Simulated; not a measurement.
Two isomers of C3H6AlNO: A = `N/[C]([AlH2])=C\C=O`, B = `C=C1[NH][AlH][CH2]O1`.

Computed with an electronic-structure code on PBE0-D4/def2-TZVP structures; ΔE is electronic, products minus reactants. CCSD(T)/CBS adds triple-zeta CCSD(T) − MP2 to the extrapolated MP2 energy (def2 sets, frozen cores). DFT in def2-TZVPP. B3LYP here is the variant with VWN-RPA as its local correlation; programs differ in this. One conformer a species, not always the lowest.

Task: Which isomer does CCSD(T)/CBS put lower? Give the gap. (Best estimate.)

Result: The calculation gave: B, by 22.6 kcal/mol.

Task: Give E(B) − E(A) in kcal/mol with PBE0-D4, B3LYP-D4, ωB97M-V, PBE-D4, B2PLYP, CCSD(T)/def2-TZVPP, CCSD/def2-TZVPP. (An estimate is asked.)

Result: Computed: PBE0-D4 -22.7, B3LYP-D4 -19.1, ωB97M-V -23.4, PBE-D4 -19.3, B2PLYP -19.7, CCSD(T)/def2-TZVPP -21.9, CCSD/def2-TZVPP -22.7. None reverses the order clearly.

Largest T1 diagnostic: 0.016.

From PBE to PBE0 (25 % exact exchange), in def2-TZVPP and without D4, E(B) − E(A) moves by −3.4 kcal/mol. The D4 term adds −0.8 kcal/mol with B3LYP and −0.3 kcal/mol with PBE0; it sums over pairs of atoms, weighted by their polarisabilities, and B3LYP, whose exchange is more repulsive, gets the larger term.

Wall-clock times of runs on species here (12 atoms): PBE-D4/def2-TZVPP single point (2 runs), 3.5 s each; B3LYP-D4/def2-TZVPP single point (2 runs), 6.5 s each; PBE0-D4/def2-TZVP relaxation (2 runs), 34 to 51 s each; CCSD(T)/def2-TZVPP single point (2 runs), 4.9 min each. They ran on 4 threads of Arm Neoverse V1 or Arm Neoverse V2. The hosts were shared with other jobs. The program was a development build.
